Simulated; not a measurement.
All-electron atom: Ti+ in [Ar] 3d2 4s1.

All-electron calculation, non-relativistic Kohn-Sham, PBE, spin-polarised, spherical densities, point nucleus; open shells are filled with parallel spins first. Program: a radial shooting solver on a logarithmic mesh with Libxc functionals.

Energy parts (eV):
part                      energy
total                 -23098.777
kinetic                23078.307
electron-nucleus      -54565.495
Hartree                 9519.474
exchange-correlation   -1131.063

Orbitals (lengths in bohr, moments of r in powers of bohr):
[
 {"orbital": "1s up", "occ.": "1", "eigenvalue (eV)": "-4843.715", "<r^2>": "0.006608", "<r>": "0.07017"},
 {"orbital": "1s down", "occ.": "1", "eigenvalue (eV)": "-4843.692", "<r^2>": "0.006608", "<r>": "0.07017"},
 {"orbital": "2s up", "occ.": "1", "eigenvalue (eV)": "-538.1907", "<r^2>": "0.1269", "<r>": "0.3277"},
 {"orbital": "2s down", "occ.": "1", "eigenvalue (eV)": "-537.5905", "<r^2>": "0.1267", "<r>": "0.3274"},
 {"orbital": "2p up", "occ.": "3", "eigenvalue (eV)": "-450.6618", "<r^2>": "0.1044", "<r>": "0.2910"},
 {"orbital": "2p down", "occ.": "3", "eigenvalue (eV)": "-450.1977", "<r^2>": "0.1042", "<r>": "0.2907"},
 {"orbital": "3s up", "occ.": "1", "eigenvalue (eV)": "-69.7753", "<r^2>": "1.188", "<r>": "1.015"},
 {"orbital": "3s down", "occ.": "1", "eigenvalue (eV)": "-67.8502", "<r^2>": "1.186", "<r>": "1.014"},
 {"orbital": "3p up", "occ.": "3", "eigenvalue (eV)": "-46.7673", "<r^2>": "1.397", "<r>": "1.089"},
 {"orbital": "3p down", "occ.": "3", "eigenvalue (eV)": "-44.8283", "<r^2>": "1.393", "<r>": "1.087"},
 {"orbital": "3d up", "occ.": "2", "eigenvalue (eV)": "-12.2496", "<r^2>": "2.946", "<r>": "1.502"},
 {"orbital": "4s up", "occ.": "1", "eigenvalue (eV)": "-10.8531", "<r^2>": "11.29", "<r>": "3.151"},
 {"orbital": "3d down", "occ.": "0", "eigenvalue (eV)": "-10.2453", "<r^2>": "2.902", "<r>": "1.492"},
 {"orbital": "4p up", "occ.": "0", "eigenvalue (eV)": "-7.0372", "<r^2>": "16.97", "<r>": "3.854"}
]

The highest occupied level is 4s up at -10.853 eV. Spin moment in Bohr magnetons: 3. The electron density at the nucleus is 7141 e/bohr^3. For comparison, the ionisation energy in NIST's Atomic Spectra Database is 13.576 eV (measured). In exact Kohn-Sham theory the highest level is minus the ionisation energy, but local and semilocal functionals leave it too shallow, through self-interaction and a potential that decays too fast; potentials with the right tail come closer.

Cost: the run behind this took 0.2 s of wall time on one thread (processor not recorded).
